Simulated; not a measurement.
Reactions of `[Cl][Al]1[CH2][O]1`.

Program: an electronic-structure code. Geometries: PBE0-D4/def2-TZVP. ΔE: electronic, gas phase. CCSD(T)/CBS adds triple-zeta CCSD(T) − MP2 to the extrapolated MP2 energy (def2 sets, frozen cores). This one scheme is used for every species, atoms too. Open shells (•) are unrestricted, without spin–orbit coupling. Spin–orbit coupling would lower the free atoms: a little for Al, C, Cl, O. One conformer a species, not always the lowest.

**Question.** Order these by ΔE at CCSD(T)/CBS, lowest first. (Estimate.)
A. `[Cl][Al]1[CH2][O]1` → Al• + C• + Cl• + 2 H• + O•
B. `[Cl][Al]1[CH2][O]1` + NH₃ → `[NH2][Al]1[CH2][O]1` + HCl
C. `[Cl][Al]1[CH2][O]1` + CH₄ → `[CH3][Al]1[CH2][O]1` + HCl
D. `[Cl][Al]1[CH2][O]1` + `BN` → `N[BH][Al]1[CH2][O]1` + HCl
E. `[Cl][Al]1[CH2][O]1` + CH₃OH → `C[O][Al]1[CH2][O]1` + HCl
F. `[Cl][Al]1[CH2][O]1` + H–F → `[F][Al]1[CH2][O]1` + HCl

**Answer.** F (-13.0 kJ/mol), E (+31.3 kJ/mol), B (+70.4 kJ/mol), C (+149.8 kJ/mol), D (+165.4 kJ/mol), A (+2132.8 kJ/mol).

Largest T1 diagnostic: 0.018, for Al•.

Wall times of runs on species here: PBE0-D4/def2-TZVP vibrational analysis (11 runs), 1.2 s to 3.8 min each. They ran on 2 threads of various AMD EPYC and Arm Neoverse processors (where recorded). Some shared hosts; development build.
